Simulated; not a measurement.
The numbers below are computed, except where a source is named.
Species: Hg3+. Configuration: [Kr] 4d10 4f14 5s1.5 5p6 5d9 5f0.5 (fractional occupations, a model configuration).

Level of theory: Dirac Kohn-Sham, OLYP, spin-unpolarised, spherical densities, finite nucleus; open shells fill j = l - 1/2 first; Fermi nuclear charge, rms radius 5.4648 fm (a radial shooting solver on a logarithmic mesh with Libxc functionals).

Energy parts (eV):
part                       energy
total                  -534954.96
kinetic                 616648.33
electron-nucleus      -1346091.26
Hartree                 204811.18
exchange-correlation    -10323.21

Orbitals (lengths in bohr, moments of r in powers of bohr; r(90%) holds 90 % of the orbital's charge):
orbital  occ.  eigenvalue (eV)      <r^2>   <1/r>  r(90%)
1s1/2       2        -83030.88  0.0003811   97.49  0.0304
2s1/2       2        -14746.09   0.005741   24.02   0.109
2p1/2       2        -14155.26   0.004054   23.98  0.0950
2p3/2       4        -12208.11   0.005239   19.41   0.107
3s1/2       2        -3531.542    0.03725   8.815   0.265
3p1/2       2        -3264.363    0.03391   8.731   0.257
3p3/2       4        -2832.895    0.04029   7.538   0.279
3d3/2       4        -2389.255    0.03083   7.439   0.252
3d5/2       6        -2296.669    0.03257   7.169   0.258
4s1/2       2        -808.5861     0.1799   3.736   0.573
4p1/2       2        -693.8250     0.1830   3.628   0.582
4p3/2       4        -589.4705     0.2152   3.214   0.631
4d3/2       4        -401.5207     0.2258   3.015   0.659
4d5/2       6        -382.0243     0.2370   2.920   0.675
5s1/2     1.5        -157.7849     0.9022   1.534    1.28
4f5/2       6        -139.7407     0.2745   2.561   0.763
4f7/2       8        -135.5124     0.2822   2.524   0.773
5p1/2       2        -119.5583      1.044   1.412    1.39
5p3/2       4        -100.7725      1.249   1.262    1.52
5d3/2       4         -48.0046      2.020  0.9865    1.98
5d5/2       5         -45.7909      2.148  0.9536    2.05
5f5/2     0.5         -11.3445      17.96  0.3111    6.06
5f7/2       0         -11.3192      18.12  0.3090    6.08

The highest occupied level is 5f5/2 at -11.345 eV. The density falls to 0.001 e/bohr^3 at r = 3.63 bohr. Summed over all electrons, <r^2> = 44.71 bohr^2, which gives a Langevin (diamagnetic) susceptibility term of -35.4 x 10^-6 cm^3/mol.

Time and hardware: the run behind this took 0.22 s (wall time) on one thread (processor not recorded).
